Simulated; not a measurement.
Reaction (formal hydrolysis of the Sb–N bond): `C/C(O)=[N]\[SbH2]` + H₂O → `[OH][SbH2]` + `CC(=N)O`

Program: an electronic-structure code. Geometries: PBE0-D4/def2-TZVP. ΔE: electronic, gas phase. CCSD(T)/CBS adds triple-zeta CCSD(T) − MP2 to the extrapolated MP2 energy (def2 sets, frozen cores). This one scheme is used for every species. Functionals use def2-TZVPP. def2 core potentials past Kr. For Sb outer-core shells are correlated without core-valence functions, which leaves a few kJ/mol of doubt a bond. Each species was taken in one conformer, which may not be the lowest.

CCSD(T)/CBS gives -8.6 kJ/mol.

Problem. Another level gave -17.3 kJ/mol. Which?
A. MP2/def2-TZVPP
B. RPA@PBE/def2-TZVPP
C. HF/def2-TZVPP
D. PBE0/def2-TZVPP

Solution. D. PBE0 -17.3, HF/def2-TZVPP -30.4, RPA@PBE/def2-TZVPP -12.0, MP2/def2-TZVPP -1.8 kJ/mol.

Problem. What do rigid-rotor, harmonic-oscillator terms from PBE0-D4/def2-TZVP frequencies (298.15 K, 1 bar) make of the CCSD(T)/CBS value? (Estimate.)

Solution. Computed: ΔZPE = +6.3 kJ/mol, ΔH = -6.4 kJ/mol, ΔS = 6 J/(mol·K), ΔG = -8.1 kJ/mol. Modes under 50 cm⁻¹ make the entropy rough.

Largest T1 diagnostic among the species: 0.015.

At CCSD(T), def2-SVP lies −3.3 kJ/mol from the extrapolated value and def2-TZVPP −0.2 kJ/mol. In def2-TZVPP, CCSD(T) changes the Hartree–Fock value by +21.6 kJ/mol (the triples alone add +3.9 kJ/mol) and MP2 changes it by +28.6 kJ/mol.

CCSD(T)/CBS has its own doubt, a few kJ/mol and more with outer-core shells, so smaller differences from it don't rank the levels.

Wall times of runs on species here (3 to 11 atoms): PBE0-D4/def2-TZVPP single point (4 runs), 0.2 to 2.6 s each; CCSD(T)/def2-SVP single point (4 runs), 0.15 to 32 s each; CCSD(T)/def2-TZVPP single point (4 runs), 0.3 s to 2.9 min each; PBE0-D4/def2-TZVP vibrational analysis (4 runs), 0.8 s to 7.9 min each. They ran on 2 to 4 threads of Arm Neoverse V1 or Intel Xeon Platinum 8488C (where recorded). Some hosts were shared, so the times are rough. The program was a development build.
